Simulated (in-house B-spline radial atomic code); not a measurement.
Successive ionisation energies of astatine; each step leads to the configuration of the next row (after the last: [Ne] 3s2 3p1/2(2) 3p3/2(3)). Dirac energy differences include first-order Breit, QED and recoil terms. NIST's values go from ground level to ground level; the uncertainty of those that are theory runs from under 0.1 % in few-electron ions to several per cent in heavy many-electron ones. Computed with a B-spline radial code for spherical atoms: Dirac-Hartree-Fock, jj configuration that fills j = l - 1/2 first, finite nuclei.

A number in brackets counts the electrons of a j subshell.

```
  ion           configuration  ionisation energy (eV)  tabulated value (eV)  computed minus tabulated (eV)  highest orbital  largest mean radius (bohr)
At61+  [Ar] 3d3/2(4) 3d5/2(2)                  6598.6                  6604                             -5            3d5/2                     0.16436
At62+  [Ar] 3d3/2(4) 3d5/2(1)                       ?                     ?                              ?                ?                           ?
At63+           [Ar] 3d3/2(4)                  7067.6                  7068                              0            3d3/2                      0.1628
At64+           [Ar] 3d3/2(3)                  7234.3                  7230                              4            3d3/2                     0.16194
At65+           [Ar] 3d3/2(2)                  7402.6                  7410                             -7            3d3/2                      0.1611
At66+           [Ar] 3d3/2(1)                       ?                     ?                              ?                ?                           ?
At67+            [Ne] 3s2 3p6                  8031.8                  8030                              2            3p3/2                     0.15943
```

Q: Fill in the row of At62+.

A: ionisation energy (eV): 6758.2; tabulated value (eV): 6759; computed minus tabulated (eV): -1; highest orbital: 3d5/2; largest mean radius (bohr): 0.16358.

Q: Fill in the row of At66+.

A: ionisation energy (eV): 7572.6; tabulated value (eV): 7570; computed minus tabulated (eV): 3; highest orbital: 3d3/2; largest mean radius (bohr): 0.16026.

Cost: 8 timed runs behind this needed 0.24 to 0.4 s of wall time each (median 0.32 s), on one thread (processor not recorded).
